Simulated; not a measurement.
Task: All-electron atom: Lv in [Rn] 5f14 6d10 7s2 7p4 (a chosen configuration; the ground configuration is not known). Method: Dirac Kohn-Sham, AM05, spin-unpolarised, spherical densities, point nucleus; open shells fill j = l - 1/2 first; computed with a radial shooting solver on a logarithmic mesh with Libxc functionals. Some entries of the table are withheld. Estimate them.

orbital,occ.,eigenvalue (hartree),<r^2> (bohr^2),r(max) (bohr)
1s1/2,2,-7843.531,0.0001206,0.004636
2s1/2,2,-1624.739,0.001707,0.03185
2p1/2,2,-1573.398,0.001089,(1)
2p3/2,4,-1079.739,0.002244,(2)
3s1/2,2,-438.6901,0.01146,0.09272
3p1/2,2,-416.4836,0.01001,0.08428
3p3/2,4,-296.1736,0.01605,0.1092
3d3/2,4,-266.4718,0.01169,0.08222
3d5/2,6,-247.1516,0.01318,0.08812
4s1/2,2,-127.7491,0.05168,0.2061
4p1/2,2,-117.3551,0.05019,0.2009
4p3/2,4,-82.64461,0.07424,0.2462
4d3/2,4,-68.08222,0.06996,0.2322
4d5/2,6,-62.78195,0.07657,0.2434
4f5/2,6,-43.71318,0.06470,0.1977
4f7/2,8,-42.13488,0.06756,0.2024
5s1/2,2,-34.57551,0.1973,0.4089
5p1/2,2,-29.96224,0.2045,0.4126
5p3/2,4,-19.72460,0.2977,0.4965
5d3/2,4,-13.48796,0.3302,0.5100
5d5/2,6,-12.09809,0.3614,0.5326
6s1/2,2,-7.00378,0.7825,0.7977
6p1/2,2,-5.28253,0.8821,0.8340
5f5/2,6,-4.64988,0.4663,0.5624
5f7/2,8,-4.33658,0.4884,0.5742
6p3/2,4,-2.94297,1.375,1.024
6d3/2,4,(3),2.120,1.183
6d5/2,6,(4),2.437,1.252
7s1/2,2,-0.75706,4.321,1.737
7p1/2,2,-0.35950,6.350,1.987
7p3/2,2,-0.12944,13.82,2.753

Result: 
(1) 2p1/2 r(max) (bohr): 0.02023
(2) 2p3/2 r(max) (bohr): 0.03316
(3) 6d3/2 eigenvalue (hartree): -1.02325
(4) 6d5/2 eigenvalue (hartree): -0.81897

Time and hardware: the calculation behind this took 0.25 s of wall time on one thread (processor not recorded).
